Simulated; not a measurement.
Reaction (formal exchange of groups at a B–F bond): `CCOB(F)Cl` + CH₄ → `CCOB(C)Cl` + H–F

Program: an electronic-structure code. Geometries: PBE0-D4/def2-TZVP. ΔE: electronic, gas phase. CBS: MP2 limit from def2 TZ/QZ plus the TZ coupled-cluster correction, frozen cores. This one scheme is used for every species. Functionals use def2-TZVPP. One conformer a species, not always the lowest.

`CCOB(F)Cl`:

Z-matrix (Å, degrees):
```
C
C 1 1.508
H 1 1.092 2 110.9
H 1 1.092 2 109.9 3 -119.5
H 1 1.091 2 110.7 3 120.7
O 2 1.425 1 110.8 3 -64.1
H 2 1.091 1 111.0 3 178.7
H 2 1.093 1 111.1 3 58.1
B 6 1.333 2 125.0 1 91.7
F 9 1.320 6 118.6 2 -178.6
Cl 9 1.767 6 123.8 2 1.6
```

CH₄:

```xyz
5

C     0.000    0.000    0.000
H    -0.035    0.252   -1.060
H    -0.765    0.565    0.533
H     0.982    0.250    0.401
H    -0.183   -1.067    0.126
```

`CCOB(C)Cl`:

Cartesian coordinates in Å:
```
C -1.942 0.835 0.441
C -0.495 1.182 0.686
O 0.325 0.022 0.596
B 0.939 -0.419 -0.510
C 1.791 -1.724 -0.485
Cl 0.792 0.489 -2.046
H -2.278 0.065 1.138
H -2.567 1.721 0.578
H -2.086 0.471 -0.578
H -0.353 1.571 1.697
H -0.149 1.937 -0.025
H 2.818 -1.518 -0.801
H 1.395 -2.452 -1.200
H 1.811 -2.179 0.506
```

H–F:

Cartesian coordinates in Å:
```
F 0.214 -0.243 -0.327
H -0.214 0.243 0.327
```

Q: Is it downhill or uphill in electronic energy at CCSD(T)/CBS, and by how much? (Best estimate.)

A: The calculation gave: Uphill: ΔE = +123.9 kJ/mol.

Q: What do these levels give: PBE0-D4, PBE, PBE0, CCSD(T)/def2-TZVPP, SCS-MP2/def2-QZVPP, MP2/CBS(def2)? (An estimate is asked.)

A: Computed: PBE0-D4 126.7, PBE 129.8, PBE0 130.2, CCSD(T)/def2-TZVPP 129.2, SCS-MP2/def2-QZVPP 128.8, MP2/CBS(def2) 120.8 kJ/mol.

Largest T1 diagnostic among the species: 0.011.

The D4 term adds −6.1 kJ/mol with B3LYP and −3.5 kJ/mol with PBE0; it sums over pairs of atoms, weighted by their polarisabilities, and B3LYP, whose exchange is more repulsive, gets the larger term. In def2-TZVPP, CCSD(T) changes the Hartree–Fock value by −23.4 kJ/mol (the triples alone add −2.5 kJ/mol) and MP2 changes it by −26.5 kJ/mol.

B3LYP here is the variant with VWN-RPA as its local correlation; programs differ in this.

Wall-clock times of runs on species here (2 to 14 atoms): PBE0-D4/def2-TZVPP single point (4 runs), 0.15 to 3.7 s each on 2 to 4 threads, plus one NVIDIA H100 GPU for one of the runs; CCSD(T)/def2-QZVPP single point (2 runs), 0.75 to 4.8 s each on 2 threads; CCSD(T)/def2-TZVPP single point (4 runs), 0.25 s to 3.5 min each on 2 to 4 threads, plus one NVIDIA H100 GPU for one of the runs; PBE0-D4/def2-TZVP relaxation (4 runs), 0.76 to 32 s each on 2 to 4 threads, plus one NVIDIA H100 GPU for one of the runs. They ran on AMD EPYC 7B13 or AMD EPYC 7R13 (where recorded). Some hosts and some GPUs were shared with other jobs. The program was a development build.
